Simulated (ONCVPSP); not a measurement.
# Before and after: ONCV potential for thorium

* Element: Th
* Generator: ONCVPSP 4.0.1
* Type: optimised norm-conserving Vanderbilt (ONCV)
* Functional: PBE
* Relativity: scalar-relativistic
* Frozen core: [Xe] 4f14 5d10 6s2
* Valence charge: 10
* Reference configuration: 6p6 6d2 7s2
* Partial waves: 7s: rc 3.50 bohr, ncon 5, nbas 10, qcut 1.7 1/bohr, 3 projectors, debl 2.7 Ha; 6p: rc 2.85 bohr, ncon 4, nbas 7, qcut 4.2 1/bohr, 2 projectors, debl 3 Ha; 6d: rc 3.55 bohr, ncon 4, nbas 8, qcut 4.1 1/bohr, 2 projectors, debl 2.2 Ha; f scattering state at 0.12 Ha: rc 2.75 bohr, ncon 4, nbas 8, qcut 4.1 1/bohr, 2 projectors, debl 3.7 Ha
* Local potential: polynomial inside 2.05 bohr (lpopt 5, dvloc0 2 Ha)
* Core correction: Teter function, fcfact 4.75, rcfact 1.3

In the f channel the program set the typed energies aside and used -0.140, 3.560 Ha.

Change: core [Xe] 4f14 5d10, valence charge 12; reference 6s2 6p6 6d2 7s2; waves now 6s+7s: rc 2.95 bohr, ncon 3, nbas 8, qcut 3.5 1/bohr, 2 projectors; 6p: rc 2.75 bohr, ncon 4, nbas 8, qcut 4 1/bohr, 2 projectors, debl 2.6 Ha; 6d: rc 3.90 bohr, ncon 4, nbas 9, qcut 4.3 1/bohr, 2 projectors, debl 2.4 Ha; f scattering state at 0.25 Ha: rc 3.95 bohr, ncon 4, nbas 8, qcut 2.7 1/bohr, 2 projectors, debl 2 Ha; local potential polynomial inside 2.50 bohr (lpopt 5, dvloc0 0 Ha). In the f channel the program set the typed energies aside and used -0.140, 1.860 Ha.

Cutoffs: the cutoffs (Ha) at which the residual kinetic energy of the hardest occupied pseudo-wave falls to 1 and 0.1 mHa per electron; they do not see the model core or the augmentation charge, which bear on the density cutoff. Errors are all-electron minus pseudo energies relative to the spin-unpolarised reference configuration.

What does the change do?

The potential gets neither clearly harder nor softer (4.6 Ha and 7.2 Ha → 4.6 Ha and 6.1 Ha); the d channel sets the loose cutoff, while the largest relative change is in s, which becomes harder; neither file shows a bound ghost. Several settings change at once here, so the effects cannot be laid on one of them.

| quantity | base | changed |
| --- | --- | --- |
| cutoff, loose | 4.6 Ha | 4.6 Ha |
| cutoff, tight | 7.2 Ha | 6.1 Ha |
| loose cutoff by channel | s 1.9 Ha, p 4.2 Ha, d 4.6 Ha | s 3.1 Ha, p 4.1 Ha, d 4.6 Ha |
| bound ghosts | none | none |
| GHOST(+) flags under 300 eV | s at 64.2 eV | none |
| largest error over its own tests, meV | -51 | -24 |
| rms error of d²Exc/dni dnj with the model core, mHa | 0.52 | 0.86 |

Base: The cutoffs count occupied waves only; projector 2 of the f channel, the hardest unoccupied one, needs 48 Ha at the loose tolerance. Changed file: The cutoffs count occupied waves only; projector 2 of the f channel, the hardest unoccupied one, needs 24 Ha at the loose tolerance.

Timing: of two timed runs behind this, the shorter took 5 s of wall time and the longer 5.2 s, on one thread (processor not recorded).
